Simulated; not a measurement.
One group Y is varied and pulled off as a radical: Y-Sn(N(CH3)2)3. All species are isolated molecules in the gas phase. Each species was relaxed from one start; no search for lower structures was made at this level. In the def2 sets, heavy atoms carry core potentials. Strings in code marks are SMILES.

Computed with CAM-B3LYP-D3(BJ)/def2-SVP // PBE0-D3(BJ)/def2-SVP. All candidates: neutral, multiplicity 1.

The HOMO is -6.88 eV. The LUMO comes out as 0.54 eV and the HOMO–LUMO gap is 7.42 eV.

Task: Say which member has these values.
(A) `C[CH](C)[Sn]([N](C)C)([N](C)C)[N](C)C`
(B) `C[N](C)[Sn]([c]1ccccc1)([N](C)C)[N](C)C`
(C) `C[N](C)[Sn]([CH2]C(F)(F)F)([N](C)C)[N](C)C`
(D) `C[CH2][Sn]([N](C)C)([N](C)C)[N](C)C`

Result: B, `C[N](C)[Sn]([c]1ccccc1)([N](C)C)[N](C)C`. The others give `C[CH2][Sn]([N](C)C)([N](C)C)[N](C)C`: -6.92 eV, 1.58 eV, 8.50 eV; `C[N](C)[Sn]([CH2]C(F)(F)F)([N](C)C)[N](C)C`: -7.07 eV, 1.33 eV, 8.40 eV; `C[CH](C)[Sn]([N](C)C)([N](C)C)[N](C)C`: -6.80 eV, 1.55 eV, 8.34 eV
